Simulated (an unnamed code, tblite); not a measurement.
Removing and adding an electron: [Cr(C6H5Me)2]+ (C14H16Cr⁺). Charge 1, multiplicity 2. Geometry: PBE-D4/def2-SVP. The unnamed code, gas phase; energy differences of separate SCF runs; the oxidised species is a triplet (the singlet lies 1.58 eV higher at PBE0-D4/def2-TZVP); the reduced species is a singlet (the triplet lies 1.35 eV higher at PBE0-D4/def2-TZVP).

```xyz
31

Cr    0.044    0.168    0.087
C    -2.123    0.226    0.148
C    -3.152    0.550   -0.897
C    -1.649   -1.115    0.330
C    -0.671   -1.426    1.323
C    -0.138   -0.393    2.149
C    -0.588    0.950    1.975
C    -1.570    1.252    0.983
H    -4.167    0.470   -0.451
H    -3.041    1.582   -1.280
H    -3.110   -0.155   -1.750
H    -2.003   -1.906   -0.348
H    -0.281   -2.450    1.403
H     0.662   -0.619    2.868
H    -0.133    1.762    2.558
H    -1.863    2.299    0.813
C     2.023   -0.606   -0.346
C     2.860   -1.663    0.316
C     1.110   -0.938   -1.400
C     0.313    0.065   -2.033
C     0.408    1.424   -1.611
C     1.304    1.772   -0.555
C     2.100    0.764    0.069
H     3.825   -1.760   -0.224
H     3.095   -1.406    1.367
H     2.368   -2.654    0.292
H     0.979   -1.992   -1.685
H    -0.422   -0.223   -2.797
H    -0.251    2.186   -2.050
H     1.333    2.803   -0.177
H     2.738    1.032    0.924
```

The xTB rows come from tblite. HSE06 is defined as in plane-wave codes, on full-range PBE exchange. Single mean-field runs in def2-TZVP are fitted with def2-universal-jkfit. The order of the spin states hangs on the level: the quartet lies 0.17 eV below the doublet at BHLYP-D4/def2-TZVP, but 1.37 eV above it at PBE-D4/def2-TZVP.

```tsv
level	−HOMO (eV)	vertical IE (eV)	−LUMO (eV)	vertical EA (eV)	HOMO–LUMO gap (eV)	IE − EA (eV)	remarks
GFN1-xTB	–	17.36	–	11.31	–	6.05	–
GFN2-xTB	–	15.83	–	10.16	–	5.67	–
PBE-D4/def2-TZVP	8.76	11.07	7.54	5.29	1.22	5.78	–
r2SCAN-D4/def2-TZVP	8.69	10.79	7.04	5.12	1.65	5.68	–
PBE0-D4/def2-TZVP	9.59	10.73	5.70	5.14	3.89	5.59	–
HSE06-D4/def2-TZVP	9.19	–	6.09	5.14	3.11	–	–
BHLYP-D4/def2-TZVP	10.17	–	3.87	4.92	6.30	–	spin-contaminated (⟨S²⟩ 0.88) (+1 doublet)
CAM-B3LYP-D4/def2-TZVP	10.82	–	4.44	5.18	6.38	–	–
```

   HOMO and LUMO are the levels of the spin that leaves or enters (xTB has no such levels and no spin-polarisation term). Other spin states of the ions may lie lower, which would lower the ionisation energy or raise the affinity. Raw xTB energy differences between charge states are shifted by several eV; the methods need an empirical correction for them.

Time and hardware: inputs of 31 atoms, on AMD EPYC 7R13. For example: PBE-D4/def2-TZVP single point in the unnamed code (3 runs), 3.2 to 6 s each on one NVIDIA H100 GPU, with 2 threads; CAM-B3LYP-D4/def2-TZVP single point in the unnamed code (2 runs), 4 to 6 s each on one NVIDIA H100 GPU, with 2 threads; r2SCAN-D4/def2-TZVP single point in the unnamed code (3 runs), 3.7 to 11 s each on one NVIDIA H100 GPU, with 2 threads. The times give a sense of scale, and aren't a controlled comparison. The hosts and some GPUs were shared, and the unnamed code was a development build.
